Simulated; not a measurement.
**Molecular dynamics of F2GeH6OSi**

The input (input.yaml):

```yaml
crystal:
  periodic: [false, false, false]
  atoms:
    - { symbol: Ge, position_ang: [0.063562, -0.045174, 0.05163] }
    - { symbol: O, position_ang: [-0.165617, 0.131255, 1.999999] }
    - { symbol: H, position_ang: [-1.064644, 0.161154, 2.380834] }
    - { symbol: F, position_ang: [1.612217, 0.614804, -0.38442] }
    - { symbol: H, position_ang: [-0.960138, 1.025068, -0.349481] }
    - { symbol: F, position_ang: [-0.467759, -1.365022, -0.983468] }
    - { symbol: Si, position_ang: [1.432987, -2.295053, 1.0519] }
    - { symbol: H, position_ang: [0.573034, -3.515017, 1.094867] }
    - { symbol: H, position_ang: [2.217581, -2.295409, -0.214212] }
    - { symbol: H, position_ang: [2.40984, -2.357419, 2.186365] }
    - { symbol: H, position_ang: [0.404237, -0.927685, 1.830387] }
basis:
  gaussian: { orbitals: def2-SVP }
hamiltonian:
  xc: b3lyp
  dispersion: d4
md:
  timestep: 0.5
  n_steps: 200
  ensemble: nve
  temperature: 300.0
  initial_velocities: maxwell_boltzmann
  seed: 5140
```

Run as:

```bash
$ dft run input.yaml --threads 4 --pin off --max-ram 5120MiB --backend cpu --events-out ev --progress --plain --runs-dir out
```

It starts at the highest image of a converged band. Of that band: Neighbouring images differ by up to 2.3 eV, so the band resolves the path poorly. A vibrational analysis at the climbing image gives one clearly imaginary mode, 1451i cm⁻¹, and a faint second one (27i cm⁻¹) that may be numerical noise or a soft torsion: probably a first-order saddle point.

Output, in part (step lines, the closing report, with atoms numbered from 0):

```
md step     0: t =     0.00 fs  T =   300.0 K  F+E_penalty+E_count = -71960.71453057 eV  E_kin = 0.349002 eV  conserved = -71960.36552857 eV  (27 SCF iters)
[... lines left out ...]
Total energy: -71961.52126244 eV, -2644.5371291237 hartree
Atom 0 at     0.333011    -0.322093    -0.164718 Å, force     1.054992    -0.522559    -1.814915 eV/Å
Atom 1 at    -1.121057     0.342421     4.005870 Å, force     0.160516     1.042805     1.012003 eV/Å
Atom 2 at    -2.068012     0.428570     3.868617 Å, force    -0.478032    -0.276721    -0.387110 eV/Å
Atom 3 at     1.353079     0.693504    -1.234791 Å, force    -0.011264    -0.386234     1.257897 eV/Å
Atom 4 at    -0.342590     0.598802     0.896258 Å, force    -0.086797    -0.106227    -0.151233 eV/Å
Atom 5 at    -0.721325    -0.612119    -1.588082 Å, force     0.028056    -0.377420     1.410505 eV/Å
Atom 6 at     1.689555    -2.344873     1.194783 Å, force    -1.854163     0.858886    -0.648464 eV/Å
Atom 7 at     0.474873    -3.007420     1.840419 Å, force     0.588074    -0.020385    -0.334715 eV/Å
Atom 8 at     2.708844    -3.331626     0.643492 Å, force    -0.390480     0.612601     0.090572 eV/Å
Atom 9 at     2.103392    -1.311815     2.157511 Å, force     0.635924    -0.039611     0.295822 eV/Å
Atom 10 at    -1.031886     1.029902     4.715865 Å, force     0.353176    -0.785137    -0.730360 eV/Å
Dipole moment:    -0.103271    -0.195039     1.058882 e Å
```

The steps, from the saved trajectory:

| time (fs) | T (K) | potential energy less start (eV) | conserved less start (meV/atom) |
| --- | --- | --- | --- |
| 0 | 300 | 0.000 | 0.00 |
| 3 | 248 | 0.061 | 0.10 |
| 6 | 293 | 0.009 | 0.05 |
| 9 | 342 | -0.048 | 0.02 |
| 12 | 385 | -0.098 | 0.06 |
| 15 | 501 | -0.233 | 0.06 |
| 18 | 683 | -0.446 | 0.00 |
| 21 | 857 | -0.647 | 0.01 |
| 24 | 976 | -0.785 | 0.08 |
| 27 | 1154 | -0.993 | 0.02 |
| 30 | 1352 | -1.224 | -0.05 |
| 33 | 1371 | -1.245 | 0.08 |
| 36 | 1424 | -1.307 | 0.05 |
| 39 | 1508 | -1.406 | -0.04 |
| 42 | 1476 | -1.367 | 0.08 |
| 45 | 1465 | -1.354 | 0.08 |
| 48 | 1461 | -1.351 | -0.01 |
| 51 | 1460 | -1.350 | 0.00 |
| 54 | 1388 | -1.264 | 0.11 |
| 57 | 1380 | -1.255 | 0.05 |
| 60 | 1503 | -1.400 | -0.03 |
| 63 | 1507 | -1.403 | 0.11 |
| 66 | 1560 | -1.465 | 0.05 |
| 69 | 1663 | -1.586 | -0.06 |
| 72 | 1691 | -1.618 | 0.04 |
| 75 | 1707 | -1.636 | 0.07 |
| 78 | 1743 | -1.679 | -0.04 |
| 81 | 1758 | -1.696 | 0.00 |
| 84 | 1684 | -1.609 | 0.09 |
| 87 | 1620 | -1.536 | -0.02 |
| 90 | 1589 | -1.501 | -0.08 |
| 93 | 1394 | -1.272 | 0.09 |
| 96 | 1212 | -1.061 | 0.01 |
| 99 | 1052 | -0.876 | -0.04 |

All steps were run. The conserved energy stayed within 0.13 meV per atom of its start (net change 0.0065 meV per atom), so the integration is sound. The kinetic energy rose, since the run started high on the potential surface and went downhill. It ends in pieces (F2GeH4Si + H2O), so much of that is their flight and rotation, not heat. A run of 0.1 ps of so small a system gives no equilibrium averages. The orbitals stay closed-shell, which can raise the energy where a bond breaks towards radicals; this wasn't checked here.

Between its relaxed ends the band would form Ge1–Si7, O2–H11 and break Ge1–O2, Si7–H11. These pairs go: Ge1–Si7 2.82 → 2.79 Å, O2–H11 1.21 → 0.99 Å, Ge1–O2 1.97 → 4.47 Å, Si7–H11 1.88 → 5.59 Å. In the last frame they stand as after the step (other bonds may differ from the relaxed reactants and products). It ends as F2GeH4Si + H2O. Pairs count as bonded within 1.25 times the sum of covalent radii (0.12 Å more for H–H).

Last frame:

```xyz
11
Properties=species:S:1:pos:R:3
Ge 0.333 -0.322 -0.165
O -1.121 0.342 4.006
H -2.068 0.429 3.869
F 1.353 0.694 -1.235
H -0.343 0.599 0.896
F -0.721 -0.612 -1.588
Si 1.690 -2.345 1.195
H 0.475 -3.007 1.840
H 2.709 -3.332 0.643
H 2.103 -1.312 2.158
H -1.032 1.030 4.716
```

Time of the run: 6.9 min on 4 threads of Arm Neoverse V2 (shared host), peak memory 0.32 GiB.
